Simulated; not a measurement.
`OCBBr` + `CB(C)C=O` → `O=CBBr` + `CB(C)CO`  (redistribution)

Isolated molecules relaxed with PBE0-D4/def2-TZVP; ΔE leaves out vibrations. CBS: MP2 limit from def2 TZ/QZ plus the TZ coupled-cluster correction, frozen cores. DFT in def2-TZVPP. B3LYP here is the variant with VWN-RPA as its local correlation; programs differ in this. For Br outer-core shells are correlated without core-valence functions, which leaves a few kJ/mol of doubt a bond. Scalar relativity is left out up to krypton. Each species was taken in one conformer, which may not be the lowest.

`OCBBr`:

Z-matrix (Å, degrees):
```
C
B 1 1.547
O 1 1.403 2 119.9
H 1 1.105 2 106.0 3 -125.1
H 1 1.105 2 106.1 3 125.2
Br 2 1.910 1 120.3 3 0.1
H 2 1.190 1 122.4 3 -179.9
H 3 0.963 1 108.4 2 -0.2
```

`CB(C)C=O`:

Cartesian coordinates in Å:
```
C 1.039 1.104 0.181
B 0.013 -0.062 0.053
C -1.424 0.095 -0.530
C 0.472 -1.515 0.488
O 1.047 -2.238 -0.297
H 1.080 1.388 1.243
H 0.769 2.001 -0.380
H 2.056 0.797 -0.079
H -1.787 1.124 -0.550
H -2.173 -0.555 -0.070
H -1.347 -0.239 -1.576
H 0.255 -1.901 1.518
```

`O=CBBr`:

Cartesian coordinates in Å:
```
O -0.333 -0.135 -1.738
C 0.280 0.256 -0.771
B -0.094 -0.387 0.621
Br -0.955 0.724 1.888
H 1.026 1.076 -0.874
H 0.077 -1.534 0.874
```

`CB(C)CO`:

Z-matrix (Å, degrees):
```
C
B 1 1.568
H 1 1.096 2 111.1
H 1 1.099 2 109.5 3 116.0
H 1 1.091 2 114.7 3 -123.6
C 2 1.565 1 121.4 3 129.4
C 2 1.566 1 120.1 3 -51.5
H 6 1.096 2 110.8 1 51.3
H 6 1.092 2 115.2 1 175.2
H 6 1.098 2 108.7 1 -63.5
O 7 1.417 2 119.1 1 4.5
H 7 1.107 2 107.1 1 -121.6
H 7 1.100 2 108.1 1 127.1
H 11 0.959 7 108.3 2 -27.6
```

```
          level  ΔE (kcal/mol)
        PBE0-D4            4.8
       B3LYP-D4            4.4
         B2PLYP            4.1
CCSD/def2-TZVPP            3.6
```

(1) What does CCSD(T)/CBS give? (Estimate.)

Largest T1 diagnostic among the species: 0.014.

Results:

(1) The program gave: +3.9 kcal/mol. The listed levels differ from it by 0.9, 0.5, 0.2, -0.3 kcal/mol.

CCSD(T)/CBS has its own doubt, a few kJ/mol and more with outer-core shells, so smaller differences from it don't rank the levels.

Wall-clock times of runs on species here (6 to 14 atoms): PBE0-D4/def2-TZVPP single point (4 runs), 4 to 8.5 s each; B3LYP-D4/def2-TZVPP single point (4 runs), 6 to 12 s each; PBE0-D4/def2-TZVP relaxation (4 runs), 39 s to 3.5 min each; CCSD(T)/def2-TZVPP single point (4 runs), 2.2 to 6.5 min each; PBE0-D4/def2-TZVP vibrational analysis (3 runs), 2.4 to 4.7 min each. They ran on 2 to 4 threads of various AMD EPYC, Arm Neoverse and Intel Xeon processors. The hosts were shared, and the program was a development build.
